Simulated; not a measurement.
Cm44+, configuration [Kr] 4d10 4f6 (the NIST ground configuration).

All-electron calculation, Dirac Kohn-Sham, PBE, spin-unpolarised, spherical densities, finite nucleus; open shells fill j = l - 1/2 first; Fermi nuclear charge, rms radius 5.8153 fm. Program: a radial shooting solver on a logarithmic mesh with Libxc functionals.

Energy parts (hartree):
part                       energy
total                 -30158.4279
kinetic                38045.4991
electron-nucleus      -75087.9420
Hartree                 7325.7552
exchange-correlation    -441.7402

Orbitals (lengths in bohr, moments of r in powers of bohr; <r^-3> diverges for s and p1/2; r(max) is where P^2 peaks):
orbital,occ.,eigenvalue (hartree),r(max),<r^2>,<r^-3>
1s1/2,2,-4785.658,0.007511,0.0002319,-
2s1/2,2,-963.6905,0.04546,0.003389,-
2p1/2,2,-934.1672,0.03201,0.002308,-
2p3/2,4,-759.9174,0.04147,0.003467,41320
3s1/2,2,-296.2019,0.1284,0.02178,-
3p1/2,2,-282.6045,0.1184,0.01944,-
3p3/2,4,-241.6126,0.1369,0.02534,10570
3d3/2,4,-220.1603,0.1049,0.01888,1887
3d5/2,6,-212.0285,0.1098,0.02042,1416
4s1/2,2,-121.7868,0.2797,0.09350,-
4p1/2,2,-115.5592,0.2744,0.09166,-
4p3/2,4,-103.4138,0.3067,0.1128,3230
4d3/2,4,-93.61650,0.2914,0.1069,563.7
4d5/2,6,-91.28327,0.3000,0.1128,414.7
4f5/2,6,-79.00181,0.2455,0.09462,111.7
4f7/2,0,-78.30714,0.2490,0.09699,104.5

The highest occupied level is 4f5/2 at -2149.7 eV. The electron density at the nucleus is 8.654e+06 e/bohr^3.

The calculation behind this took 0.1 s of wall time on one thread (processor not recorded).
